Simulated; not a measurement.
B(Cl)(Me)(OSiH3) (CH₆BClOSi), SMILES CB(Cl)O[SiH3].

Geometry: r2SCAN-D4/def2-SVP. The structure was generated by enumeration, and PubChem lists no compound with its InChIKey, so it may never have been made. Other conformers were not sampled.

Two levels are set side by side: PBE/def2-SVPD and PBE0/def2-SVPD. Energy differences of separate SCF runs at the same geometry; the states with an electron removed or added have multiplicity 2 and 2. Differences are taken from unrounded values.

```
quantity                            PBE0    PBE  PBE minus PBE0
---------------------------------  -----  -----  --------------
vertical ionisation energy (eV)    10.78  10.22           -0.56
vertical singlet–triplet gap (eV)   6.55   6.09           -0.46
```
